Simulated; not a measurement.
Reactions of BH₈NSi₂, SMILES `BN[SiH2][SiH3]`.

Calculated with an electronic-structure code (gas phase, PBE0-D4/def2-TZVP geometries, no zero-point term in ΔE). CCSD(T)/CBS is the MP2 limit (def2-TZVPP, def2-QZVPP) plus CCSD(T) − MP2 in def2-TZVPP, frozen cores. This one scheme is used for every species. Functionals use def2-TZVPP. B3LYP here is the variant with VWN-RPA as its local correlation; programs differ in this. Scalar relativity is left out up to krypton. One conformer a species, not always the lowest. Close contacts that the SMILES don't draw, and that count in the energies: S···B 2.10 Å in `B[Si](C)(F)S`.

```csv
reaction,B3LYP-D4 (eV),ωB97X-V (eV),HF/CBS(def2) (eV),r2SCAN-D4 (eV)
`BN[SiH2][SiH3]` + `C[SiH](F)S` → `B[Si](C)(F)S` + `N[SiH2][SiH3]`,1.65,1.62,2.21,1.47
`BN[SiH2][SiH3]` + `CCN` → `BNCC` + `N[SiH2][SiH3]`,-0.19,-0.18,-0.14,-0.19
`BN[SiH2][SiH3]` + `CCO` → `BOCC` + `N[SiH2][SiH3]`,-0.13,-0.13,-0.17,-0.12
`BN[SiH2][SiH3]` + `FC1N[SiH2]1` → `BN1[SiH2]C1F` + `N[SiH2][SiH3]`,0.07,0.08,0.03,0.08
`BN[SiH2][SiH3]` + `[OH][Al]([SH])[Cl]` → `[SiH3][O][Al]([SH])[Cl]` + `BN[SiH3]`,-1.14,-1.12,-1.51,-1.06
`BN[SiH2][SiH3]` + `[AlH2][SiH2][SiH3]` → `[AlH2][SiH]([SiH3])[SiH3]` + `BN[SiH3]`,-0.20,-0.19,-0.17,-0.22
`BN[SiH2][SiH3]` + `CB(C)S` → `CB(S)C[SiH3]` + `BN[SiH3]`,-0.09,-0.10,-0.15,-0.06
`BN[SiH2][SiH3]` + `[OH][Zn][O][SiH3]` → `[SiH3][O][Zn][O][SiH3]` + `BN[SiH3]`,-1.10,-1.11,-1.52,-1.04
`BN[SiH2][SiH3]` + `O[SiH3]` → `[SiH3]O[SiH2][SiH3]` + `BN`,-0.72,-0.68,-0.79,-0.68
`BN[SiH2][SiH3]` + CH₃SH → `CS[SiH2][SiH3]` + `BN`,-0.26,-0.25,-0.11,-0.31
```

**Question.** Give the CCSD(T)/CBS values in the same order. (Estimate.)

**Answer.** The program gave: 1.64, -0.18, -0.11, 0.08, -1.15, -0.23, -0.13, -1.14, -0.67, -0.25 eV.

Largest T1 diagnostic: 0.016, for `[OH][Zn][O][SiH3]`.

Wall-clock times of runs on species here (6 to 14 atoms): PBE0-D4/def2-TZVPP single point (24 runs), 0.35 to 7.5 s each on 2 to 4 threads, plus one NVIDIA H100 GPU for one of the runs; PBE0-D4/def2-TZVP vibrational analysis (18 runs), 7.5 s to 2.9 min each on 2 to 4 threads, plus one NVIDIA H100 GPU for one of the runs. They ran on various AMD EPYC, Arm Neoverse and Intel Xeon processors (where recorded). Some hosts and some GPUs were shared, so the times are rough. The program was a development build.
